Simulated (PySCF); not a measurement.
## Ionisation energy of Ra⁷⁹⁺ by level of theory

Ra⁷⁹⁺ [He] 2s2 2p5 (2P) → Ra⁸⁰⁺ [He] 2s2 2p4 (3P), as a difference of total energies. Calculation: PySCF 2.14, in an even-tempered Gaussian basis (18 s from 63 bohr⁻², ratio 2.2; 13 p from 82 bohr⁻², ratio 2.2; 5 d from 320 bohr⁻², ratio 2.4; 5 f from 470 bohr⁻², ratio 2.4; 4 g from 710 bohr⁻², ratio 2.4); scalar relativity by spin-free X2C-1e. Correlated levels: nothing frozen; virtual orbitals above 40 to 60 times the deepest correlated orbital energy dropped. The calculations carry no spin-orbit coupling.

```
                 method  ionisation energy (eV)
                    UHF                 24258.1
                    LDA                 24249.3
                    PBE                 24256.4
                   PBE0                 24257.3
                 r2SCAN                 24264.1
                  TPSSh                 24257.3
                   TPSS                 24257.0
    MP2 (all electrons)                 24260.1
SCS-MP2 (all electrons)                 24260.1
```

Spin-orbit coupling is strong in these open shells (close to jj coupling). The scalar numbers leave it out and a first-order estimate fails, so it can dominate the gap to the real levels.

For this ion Breit and QED terms and the two-electron picture change, all absent here, outweigh the differences among the correlated methods.

For comparison: 23300 ± 140 eV (theoretical estimate listed by NIST; NIST Atomic Spectra Database, ionization energies).
